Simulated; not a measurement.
Values are calculated unless marked as measured or tabulated.
Hg3.5+, configuration [Xe] 4f14 5d(up 4.5, down 4) (fractional occupations, a model configuration). Level of theory: scalar-relativistic Kohn-Sham, BLYP, spin-polarised, spherical densities, finite nucleus; Fermi nuclear charge, rms radius 5.4648 fm (a radial shooting solver on a logarithmic mesh with Libxc functionals).

Unscreened Slater integrals over Kohn-Sham orbitals (cm^-1). They are taken over the spin-up orbitals.

\begin{tabular}{lr}
integral & value \\ \hline
F0(5d,5d) & 145230 \\
F2(5d,5d) & 76134 \\
F4(5d,5d) & 50779 \\
F0(5d,5p) & 163240 \\
F2(5d,5p) & 82047 \\
G1(5d,5p) & 99433 \\
G3(5d,5p) & 61816 \\
F0(5d,4f) & 186940 \\
F2(5d,4f) & 44766 \\
F4(5d,4f) & 20965 \\
G1(5d,4f) & 14084 \\
G3(5d,4f) & 13612 \\
G5(5d,4f) & 10993 \\
F0(5p,5p) & 191680 \\
F2(5p,5p) & 103460 \\
F0(5p,4f) & 236250 \\
F2(5p,4f) & 73301 \\
G2(5p,4f) & 26958 \\
G4(5p,4f) & 23106 \\
F0(4f,4f) & 415830 \\
F2(4f,4f) & 207510 \\
F4(4f,4f) & 132360 \\
F6(4f,4f) & 95869 \\
\end{tabular}

Derived for the open shells (J is the average intra-shell exchange parameter used in DFT+U). 5d: Racah B = F2/49 - 5 F4/441 = 978.0 cm^-1, C = 35 F4/441 = 4030 cm^-1, C/B = 4.12, F4/F2 = 0.667, J = (F2 + F4)/14 = 9065 cm^-1.

Time and hardware: the calculation behind this needed 0.26 s of wall time on one thread (processor not recorded).
